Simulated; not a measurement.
Values are calculated unless marked as measured or tabulated.
Ionisation ladder of oxygen, from O to O7+. Each ion is in the ground configuration listed by NIST, and IE = E(next ion) - E(this ion), with E = 0 for the bare nucleus. Code: a radial shooting solver on a logarithmic mesh with Libxc functionals. Model: scalar-relativistic Kohn-Sham, PBE, spin-polarised, spherical densities, finite nucleus; open shells are filled with parallel spins first; Fermi nuclear charge, rms radius 2.6991 fm.

O: configuration [He] 2s2 2p4; E (hartree) -75.05759; IE, Delta-SCF (eV) 13.671; IE, NIST (eV) 13.618; kind exp.; error (eV) +0.053
O+: configuration [He] 2s2 2p3; E (hartree) -74.55520; IE, Delta-SCF (eV) 35.495; IE, NIST (eV) 35.121; kind exp.; error (eV) +0.374
O2+: configuration [He] 2s2 2p2; E (hartree) -73.25078; IE, Delta-SCF (eV) 55.494; IE, NIST (eV) 54.936; kind semi-emp.; error (eV) +0.558
O3+: configuration [He] 2s2 2p1; E (hartree) -71.21142; IE, Delta-SCF (eV) 77.647; IE, NIST (eV) 77.414; kind exp.; error (eV) +0.234
O4+: configuration [He] 2s2; E (hartree) -68.35793; IE, Delta-SCF (eV) 112.70; IE, NIST (eV) 113.90; kind exp.; error (eV) -1.2
O5+: configuration [He] 2s1; E (hartree) -64.21627; IE, Delta-SCF (eV) 138.75; IE, NIST (eV) 138.12; kind semi-emp.; error (eV) +0.6
O6+: configuration [He]; E (hartree) -59.11735; IE, Delta-SCF (eV) 738.39; IE, NIST (eV) 739.33; kind theory; error (eV) -0.9
O7+: configuration 1s1; E (hartree) -31.98200; IE, Delta-SCF (eV) 870.27; IE, NIST (eV) 871.41; kind theory; error (eV) -1.1

Reference values: NIST Atomic Spectra Database (exp. = measured, semi-emp. = semi-empirical, theory = theoretical value adopted there). The ionisation energy per charge of the ion left behind rises most, in proportion, at O6+ ([He]), from 23.125 to 105.48 eV. Against the entries that are not theoretical the mean signed error is +0.4 % and the largest +1.1 %. Open shells are spherical and high-spin; term and fine-structure splittings are not resolved.

Time and hardware: 8 timed runs behind this took 0.03 to 0.09 s of wall time each (median 0.07 s), on one thread (processor not recorded).
